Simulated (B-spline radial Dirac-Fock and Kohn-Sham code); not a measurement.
## Scattering functions of P²⁺

System: the P²⁺ ion in the configuration [Ne] 3s2 3p1, inside a Watson sphere of charge -2 and radius 2.2 Å (a model of the Madelung potential; inside it an electron's potential energy is raised by 13.1 eV).

Level of theory: configuration-average Dirac-Fock orbitals; an atomic code on a B-spline grid. f₀ is the Fourier transform of the spherical electron density, S the Waller-Hartree incoherent function, and s = sin θ/λ.

```
s (Å⁻¹)      f₀       S
      0  13.000   0.000
   0.05  12.747   0.377
    0.1  12.073   1.296
   0.15  11.171   2.340
    0.2  10.239   3.231
   0.25   9.399   3.921
    0.3   8.690   4.481
   0.35   8.097   4.987
    0.4   7.583   5.477
   0.45   7.115   5.961
    0.5   6.669   6.435
    0.6   5.813   7.330
    0.7   5.004   8.131
    0.8   4.271   8.823
    0.9   3.639   9.406
      1   3.114   9.885
    1.1   2.692  10.272
    1.2   2.359  10.583
    1.4   1.899  11.039
    1.6   1.624  11.354
    1.8   1.452  11.592
      2   1.333  11.787
    2.5   1.123  12.172
      3   0.944  12.451
    3.5   0.778  12.645
      4   0.633  12.774
      5   0.412  12.909
      6   0.268  12.962
```

f₀ starts at the number of electrons, 13, and has fallen to half at s ≈ 0.52 Å⁻¹. The sum of ⟨r²⟩ over the electrons is 14.12 bohr².

Values without a named source are computed, but for edge energies of neutral atoms, which are taken from tables.
